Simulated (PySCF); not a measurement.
C6H3B, SMILES C(B(C#C)C#C)#C. Heavy atoms are numbered as in [B:1]([C:2]#[CH:3])([C:5]#[CH:6])[C:8]#[CH:9]. Hydrogens are named by the atom that carries them.

Coordinates come from a PBE0-D3(BJ)/def2-SVP optimisation.

These are PBE/def2-TZVP run with PySCF values and carry that method's errors.

ESP charges are fitted to the potential on shells at 1.4 to 2.0 van der Waals radii. Atomic charges (e), one atom of each kind:

```
atom     ESP fit  meta-Löwdin    IAO  Mulliken
-------  -------  -----------  -----  --------
B1          0.66         0.07   0.15      0.01
C2         -0.24        -0.07  -0.10      0.10
C3 (CH)    -0.26        -0.14  -0.16     -0.28
H on C3     0.28         0.18   0.21      0.17
```

Computed Mayer and Wiberg (Löwdin basis) orders of the bonds:
| bond | Mayer | Wiberg |
|---|---|---|
| B1–C2 | 1.12 | 1.21 |
| C2–C3 | 2.74 | 2.81 |
| B1–C5 | 1.12 | 1.21 |
| C5–C6 | 2.74 | 2.81 |
| B1–C8 | 1.12 | 1.21 |
| C8–C9 | 2.74 | 2.81 |
